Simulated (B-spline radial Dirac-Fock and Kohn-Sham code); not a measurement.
# Magnetic form factor of the 4f shell of Pu⁴⁴⁺

System: plutonium as Pu⁴⁴⁺, configuration 1s2 2s2 2p6 3s2 3p6 3d10 4s2 4p6 4d10 4f4.

Calculated with a radial atomic solver, using Dirac-Fock densities. ⟨j_K⟩ is the integral of the 4f radial density with the spherical Bessel function j_K(4πsr), s = sin θ/λ.

Hund's rules give S = 2, L = 6, J = 4 for 4f4, so g = 0.600, and the dipole approximation is F = ⟨j0⟩ + C₂⟨j2⟩ with C₂ = (2 − g)/g = 2.333.

| s (Å⁻¹) | ⟨j0⟩ | ⟨j2⟩ | ⟨j4⟩ | ⟨j6⟩ | F (dipole) |
| --- | --- | --- | --- | --- | --- |
| 0 | 1.0000 | 0.0000 | 0.0000 | 0.0000 | 1.0000 |
| 0.08 | 0.9953 | 0.0019 | 0.0000 | 0.0000 | 0.9997 |
| 0.1 | 0.9927 | 0.0029 | 0.0000 | 0.0000 | 0.9995 |
| 0.11 | 0.9912 | 0.0035 | 0.0000 | 0.0000 | 0.9994 |
| 0.13 | 0.9877 | 0.0049 | 0.0000 | 0.0000 | 0.9992 |
| 0.16 | 0.9815 | 0.0074 | 0.0000 | 0.0000 | 0.9987 |
| 0.19 | 0.9740 | 0.0104 | 0.0000 | 0.0000 | 0.9981 |
| 0.22 | 0.9653 | 0.0138 | 0.0001 | 0.0000 | 0.9974 |
| 0.27 | 0.9481 | 0.0205 | 0.0002 | 0.0000 | 0.9960 |
| 0.32 | 0.9278 | 0.0284 | 0.0003 | 0.0000 | 0.9942 |
| 0.37 | 0.9047 | 0.0374 | 0.0006 | 0.0000 | 0.9918 |
| 0.44 | 0.8677 | 0.0514 | 0.0011 | 0.0000 | 0.9876 |
| 0.53 | 0.8136 | 0.0714 | 0.0022 | 0.0000 | 0.9804 |
| 0.62 | 0.7536 | 0.0930 | 0.0040 | 0.0001 | 0.9706 |
| 0.74 | 0.6672 | 0.1225 | 0.0075 | 0.0003 | 0.9529 |
| 0.88 | 0.5621 | 0.1555 | 0.0137 | 0.0007 | 0.9248 |
| 1.04 | 0.4433 | 0.1881 | 0.0233 | 0.0018 | 0.8822 |
| 1.23 | 0.3133 | 0.2160 | 0.0381 | 0.0041 | 0.8173 |
| 1.46 | 0.1823 | 0.2313 | 0.0588 | 0.0088 | 0.7219 |

Radial moments of the shell: ⟨r²⟩ = 0.09906, ⟨r⁴⟩ = 0.01557, ⟨r⁶⟩ = 0.003570 in powers of bohr.
